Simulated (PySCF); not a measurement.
## Cost of response and excited-state runs on SMILES ClC1=CC=C(C(Cl)(Cl)Cl)[SiH2]1, C5H4Cl4Si

Molfile (atoms numbered from 1):
```
C5H4Cl4Si
     RDKit          3D

 14 14  0  0  0  0  0  0  0  0999 V2000
   -3.5990    0.6644   -0.6187 Cl  0  0  0  0  0  0  0  0  0  0  0  0
   -1.9624    0.4123   -0.2007 C   0  0  0  0  0  0  0  0  0  0  0  0
   -1.4571    0.7202    1.0039 C   0  0  0  0  0  0  0  0  0  0  0  0
   -0.0479    0.4336    1.1721 C   0  0  0  0  0  0  0  0  0  0  0  0
    0.5873   -0.1007    0.1159 C   0  0  0  0  0  0  0  0  0  0  0  0
    2.0029   -0.4740    0.0598 C   0  0  0  0  0  0  0  0  0  0  0  0
    2.8101    0.4166   -1.2683 Cl  0  0  0  0  0  0  0  0  0  0  0  0
    2.1486   -2.2203   -0.3127 Cl  0  0  0  0  0  0  0  0  0  0  0  0
    2.9102   -0.1597    1.5543 Cl  0  0  0  0  0  0  0  0  0  0  0  0
   -0.6170   -0.3219   -1.3335 Si  0  0  0  0  0  4  0  0  0  0  0  0
   -2.0230    1.1504    1.8149 H   0  0  0  0  0  0  0  0  0  0  0  0
    0.4298    0.6532    2.1149 H   0  0  0  0  0  0  0  0  0  0  0  0
   -0.3150    0.5450   -2.4651 H   0  0  0  0  0  0  0  0  0  0  0  0
   -0.8681   -1.7196   -1.6589 H   0  0  0  0  0  0  0  0  0  0  0  0
  1  2  1  0
  2  3  2  0
  3  4  1  0
  4  5  2  0
  5  6  1  0
  6  7  1  0
  6  8  1  0
  6  9  1  0
  5 10  1  0
 10  2  1  0
  3 11  1  0
  4 12  1  0
 10 13  1  0
 10 14  1  0
M  END
```

PySCF with density fitting, on 1 thread of an Arm Neoverse V2, shared host. Command: `OMP_NUM_THREADS=1 python excited_run.py task.json out`

Q: How long does each of these runs take, and how much memory?
- excited states, B3LYP/def2-SVP; Tamm-Dancoff; spin-orbit couplings; 8 states; 6 triplets; quadratic response for 4 states
- excited states, PBE0/def2-SVPD; two-photon moments; 6 states; quadratic response for 5 states; 0 triplets

A: 
| run | level | basis functions | wall time | peak memory (GiB) |
| --- | --- | --- | --- | --- |
| excited states | B3LYP/def2-SVP | 180 | 31 s | 0.83 |
| excited states | PBE0/def2-SVPD | 264 | 64 s | 1.1 |

Times from a shared host are rough.
